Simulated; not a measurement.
Ideal-gas functions of ClH3O3Si (`O[Si](O)(O)Cl`) at 600 K and 1 bar, from a frequency run at PBE0-D4/def2-TZVP.

Molar mass 114.56 g/mol, point group C3 (symmetry number 3), electronic degeneracy 1, moments of inertia 127.053, 208.956, 208.969 u Å². Harmonic wavenumbers (cm⁻¹, unscaled): 132, 133, 268, 268, 277, 338, 338, 345, 539, 819, 819, 842, 845, 1018, 1018, 3928, 3929, 3930.

Use S(trans) = R[1.5 ln M + 2.5 ln T − 1.1517]; rotational temperatures θ = 24.2544 K / I; S(rot) = R[ln(√π/σ · √(T³/θAθBθC)) + 1.5]; for each mode x = 1.438777 ν̃/T, S = R[x/(eˣ − 1) − ln(1 − e⁻ˣ)] and H = RT x/(eˣ − 1); 1 cm⁻¹ = 0.0119627 kJ/mol; R = 8.31446 J/(mol·K).

Question: By hand: the entropy, in J/(mol·K).

Answer: Translation 182.5. Rotation: θ = 0.1909, 0.1161, 0.1161 K, giving 112.7. Vibration, mode by mode: 17.91, 17.85, 12.13, 12.13, 11.87, 10.29, 10.29, 10.12, 6.74, 3.92, 3.92, 3.75, 3.73, 2.69, 2.69, 0.01, 0.01, 0.01, in all 130.1. Electronic 0.0. Sum 425.3 J/(mol·K).

Question: By hand: H − E and G − E in kJ/mol, counted from the electronic energy.

Answer: Zero-point energy ½ × 19786 × 0.0119627 = 118.3; thermal vibration 39.8; translation, rotation and pV give 4 RT = 20.0. H − E = 178.1 kJ/mol, and G − E = 178.1 − 600 × 425.3/1000 = -77.1 kJ/mol.

Vibration gives 31 % of the entropy, 35.8 J/(mol·K) of it from the modes under 150 cm⁻¹: soft modes count most, and the harmonic formula is weakest for them. The sum counts one conformer and one mirror image; others add a mixing term.

Wall times of runs on this molecule (8 atoms): PBE0-D4/def2-TZVP relaxation, 17 s; PBE0-D4/def2-TZVP vibrational analysis, 70 s. They ran on 4 threads of AMD EPYC 7R13. The hosts were shared, and the program was a development build.
